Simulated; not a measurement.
Saddle point of CH₄NOSi, doublet (CH₃NOSi ([N][C][SiH2][OH]) + H → CH₄NOSi ([N][CH][SiH2][OH]); bonds formed: H1–C4), PBE0-D4/def2-TZVP structure:

H1  (-0.579, -1.177, -1.535)
Si2  (0.536, 0.454, 0.120)
O3  (1.094, -0.914, 0.812)
C4  (-1.230, 0.231, -0.433)
N5  (-2.379, 0.305, -0.578)
H6  (0.504, 1.600, 1.059)
H7  (1.354, 0.719, -1.076)
H8  (0.700, -1.217, 1.631)
(Å)

Energies are electronic, without zero-point energy. Barriers and step energies count from the start structure reached by relaxing down the imaginary mode; all methods use the PBE0-D4 structures, on which another method's saddle can fall below an end. Basis: def2-TZVPP, with def2-QZVPP for the basis limit; cores frozen in the correlated methods; orbitals are unrestricted. B3LYP uses VWN-RPA correlation. Extrapolation: Hartree–Fock as exp(−7.88 √X), correlation as X^−2.97.

```
      method  barrier (eV)  step energy (eV)
       SPW92        -0.111            -1.404
      PBE-D4             ?            -1.191
     BLYP-D4         0.068            -1.161
   r2SCAN-D4         0.019            -1.293
      B97M-V         0.197            -1.212
     PBE0-D4             ?            -1.250
    B3LYP-D4         0.111            -1.223
  r2SCAN0-D4         0.043            -1.358
    BHLYP-D4             ?            -1.298
CAM-B3LYP-D4         0.141            -1.215
     wB97X-V         0.236            -1.178
     wB97M-V         0.232            -1.107
      B2PLYP         0.219            -1.002
    PBE-QIDH         0.258            -1.037
  RPA on PBE         0.270            -0.995
          HF         0.377            -1.097
         MP2         0.687            -0.280
        CCSD         0.252            -1.048
     CCSD(T)         0.244            -0.986
```

Problem. Fill in the withheld barriers. (To be estimated.)

Solution. Computed: PBE-D4 0.090; BHLYP-D4 0.165; PBE0-D4 0.140 eV. Each is the energy of the saddle less that of the start structure, by the same method.

For comparison, the barrier by CCSD(T) at an estimated basis limit (MP2 extrapolated from triple and quadruple zeta, plus CCSD(T) − MP2 in triple zeta) is 0.239 eV.

The T1 diagnostic stays at or below 0.033. ⟨S²⟩ of the unrestricted Hartree–Fock references: 0.75 to 0.93 (a pure state has 0.75). The unrestricted reference is spin-contaminated, which hurts MP2 most.

Labels in which every atom is bracketed show which atoms are joined, not bond orders.

For scale, one of the runs: CCSD(T)/def2-TZVPP, 191 basis functions, launched by `dft run in.yaml --threads 4 --pin off --events-out ev --progress --plain --max-ram 9574MiB`. Hardware: 4 CPU threads of an Arm Neoverse V1, shared host. Wall time 2.3 min; peak host memory 5.5 GiB.
